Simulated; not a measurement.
C2H9NSi, SMILES `CC[SiH2]N`. The species carries charge 0 and has multiplicity 1.

Cartesian coordinates in Å:
```
C 0.5763 -1.7912 -0.5115
C 0.1582 -0.3479 -0.7773
Si -0.3055 0.5829 0.7779
N -0.7284 2.2096 0.3960
H -0.2337 -2.3623 -0.0497
H 0.8552 -2.3078 -1.4332
H 1.4338 -1.8411 0.1649
H -0.6934 -0.3089 -1.4643
H 0.9715 0.1961 -1.2728
H 0.8338 0.4405 1.7404
H -1.5044 -0.0157 1.4288
H -0.0502 2.8197 -0.0321
H -1.3132 2.7261 1.0328
```

What are the harmonic wavenumbers in cm⁻¹ at PBE0-D4/def2-TZVP (finite differences of forces, unscaled)? (Estimate.)

Computed: 78, 131, 187, 200, 325, 398, 505, 644, 686, 769, 824, 861, 931, 967, 985, 988, 1048, 1256, 1262, 1406, 1444, 1494, 1498, 1585, 2150, 2205, 3038, 3043, 3083, 3111, 3115, 3601, 3692.

Is this a minimum?

Yes, all 33 modes are real.

Give the ideal-gas thermochemistry at 298.15 K and 1 bar (rigid rotor, harmonic oscillator; point group C1, symmetry number 1).

Zero-point energy 284.2 kJ/mol; H(298) − E = 305.2 kJ/mol; entropy 336.4 J/(mol·K), of which translation 162.7, rotation 106.4, vibration 67.3; G(298) − E = 204.9 kJ/mol. Modes under 100 cm⁻¹ are hindered rotations or soft bends, so the harmonic entropy is rough.

And at 400, 500, 600, 800 and 1000 K?


```csv
T (K),H − E (kJ/mol),S (J/mol/K),G − E (kJ/mol)
400,317.8,372.4,168.8
500,332.5,405.1,129.9
600,349.2,435.5,87.9
800,387.3,490.1,-4.8
1000,430.3,538.1,-107.7
```

Wall-clock times of runs on this molecule (13 atoms): PBE0-D4/def2-TZVP relaxation, 25 s; PBE0-D4/def2-TZVP vibrational analysis, 2.2 min. They ran on 4 threads of Arm Neoverse V1. The hosts were shared, and the program was a development build.
